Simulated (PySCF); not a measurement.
# Structure elucidation problem

An unknown has the formula C5H11ClOSi2. Its calculated NMR data are:

¹H NMR (600 MHz, computed): δ 10.35 (s, 1H), 5.37 (t, 2H), 4.13 (t, 2H), 2.38 (s, 3H), 2.26 (s, 3H).

¹³C{¹H} NMR (computed): δ 200.4 (CH), 182.2 (C), 140.0 (C), 30.4 (CH3), 24.3 (CH3).

Level of theory: structure optimised with GFN2-xTB, shieldings: GIAO PBE0/pcSseg-1, in PySCF 2.14 (one conformer, non-relativistic Hamiltonian, equivalent nuclei averaged, isolated molecule).

Chemical shifts δ = σref − σ; ¹H, ¹³C vs TMS, all at this level.

**Question.** Choose the structure that fits.
A. OCCC1=C(CCl)[SiH2][SiH2]1
B. C[SiH2]/C=C(/Cl)C(=O)C[SiH3]
C. CCC(C(=O)Cl)=C([SiH3])[SiH3]
D. CC(C)=C(C=O)[SiH2][SiH2]Cl

**Answer.** D. 

Rings plus π bonds: 2 (no ring in the answer). 5 carbon signals for 5 carbons: no two carbons are equivalent. Carbon types of the structure: 2 × C, 1 × CH, 2 × CH3, leaving 4 H on heteroatoms. δC 200.4: aldehyde carbonyl carbon; the double bond to the heteroatom, with no lone-pair donor beside it, deshields it most. δC 182.2: β carbon of a C=C–C=O unit; conjugation with the carbonyl draws π density from the β position. δC 140.0: α carbon of a C=C–C=O unit; the olefinic region. δC 30.4, 24.3: allylic methyl carbon; aliphatic region, no heteroatom directly attached. δH 10.35: hydrogen on an aldehyde carbonyl carbon; the C=O anisotropy and electron withdrawal place aldehyde protons far downfield.

The others: C[SiH2]/C=C(/Cl)C(=O)C[SiH3] has carbons computed at 202.9, 160.3, 147.0, 26.3, -6.4, with a different DEPT pattern; OCCC1=C(CCl)[SiH2][SiH2]1 has carbons computed at 178.5, 168.2, 64.2, 48.1, 41.7, with a different DEPT pattern; CCC(C(=O)Cl)=C([SiH3])[SiH3] would give 4 signals for carbon-bound and other non-exchanging H, not 5.

Shifts are as computed. Against solution values, carbons near 30 ppm lie about +3 ppm off and those near 130 ppm about +5 ppm. Of 1309 compounds with measured shifts, 239 miss one by over three times the rms of a fit or turn the order of signals round; such compounds aren't used in these exercises. No couplings were computed; multiplicities are counted from neighbouring protons, with m where these are inequivalent, close in shift, in a saturated or five-membered ring or joined by F or P, and br s for small geminal =CH2 splittings.

Run times: 4 timed runs behind this (PBE0/pcSseg-1 NMR shielding; inputs of 20 atoms) needed 60 s to 1.9 min of wall time each, on one thread of Arm Neoverse N1 or Arm Neoverse V1. The hosts were shared, so the times are rough.
